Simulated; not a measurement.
Reaction (cleavage of the B–B bond): `BB1CN1` + `OC(F)Cl` → `BOC(F)Cl` + `B1CN1`

Isolated molecules relaxed with PBE0-D4/def2-TZVP; ΔE leaves out vibrations. CBS: MP2 limit from def2 TZ/QZ plus the TZ coupled-cluster correction, frozen cores. This one scheme is used for every species. DFT in def2-TZVPP. B3LYP here is the variant with VWN-RPA as its local correlation; programs differ in this. One conformer a species, not always the lowest.

Task: Is it downhill or uphill in electronic energy at CCSD(T)/CBS, and by how much? (Best estimate.)

Result: The calculation gave: Downhill: ΔE = -126.0 kJ/mol.

Task: What do these levels give: PBE-D4, revPBE-D4, r2SCAN-D4, r2SCAN0-D4, BHLYP-D4, B2PLYP, B3LYP, CCSD/def2-SVP, HF/def2-TZVPP, SCS-MP2/def2-TZVPP, CCSD(T)/def2-TZVPP, MP2/CBS(def2)? (An estimate is asked.)

Result: the program gave: PBE-D4 -108.2, revPBE-D4 -107.0, r2SCAN-D4 -113.9, r2SCAN0-D4 -118.3, BHLYP-D4 -128.4, B2PLYP -126.8, B3LYP -121.4, CCSD/def2-SVP -139.2, HF/def2-TZVPP -133.1, SCS-MP2/def2-TZVPP -133.0, CCSD(T)/def2-TZVPP -127.8, MP2/CBS(def2) -129.6 kJ/mol.

Largest T1 diagnostic among the species: 0.015.

From r2SCAN to r2SCAN0 (25 % exact exchange), in def2-TZVPP and without D4, ΔE moves by −4.4 kJ/mol. Leaving LDA and LC-ωPBE aside and taking each functional with its dispersion term where it has one, the values, not all of them listed here, spread over 22.0 kJ/mol, from CAM-B3LYP-D4 to revPBE-D4. LDA lies −7.5 kJ/mol from PBE without D4.

Wall-clock times of runs on species here (6 to 9 atoms): revPBE-D4/def2-TZVPP single point (4 runs), 0.86 to 2.9 s each; BHLYP-D4/def2-TZVPP single point (4 runs), 0.95 to 4.1 s each; r2SCAN-D4/def2-TZVPP single point (4 runs), 1.4 to 7 s each; PBE0-D4/def2-TZVP vibrational analysis (4 runs), 29 s to 2.7 min each. They ran on 2 threads of various Arm Neoverse and Intel Xeon processors. The hosts were shared, so the times are rough. The program was a development build.
